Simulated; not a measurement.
Values are calculated unless marked as measured or tabulated.
Task: Ionisation of the einsteinium ion Es97+, [He], to Es98+, 1s1, under several functionals. Scalar-relativistic Kohn-Sham, spin-polarised, spherical densities, point nucleus; open shells are filled with parallel spins first (spin-orbit coupling, left out, can overturn this in heavy ions); a radial shooting solver on a logarithmic mesh with Libxc functionals. Known Delta-SCF values: exchange-only B88 155524 eV. What does revPBE give, and what is its highest occupied eigenvalue?

Result: 155529 eV by Delta-SCF; the 1s eigenvalue is -154730 eV. NIST: 154344 eV (theoretical).

Timing: 12 timed runs behind this took 0.03 to 0.05 s of wall time each (median 0.04 s), on one thread (processor not recorded).
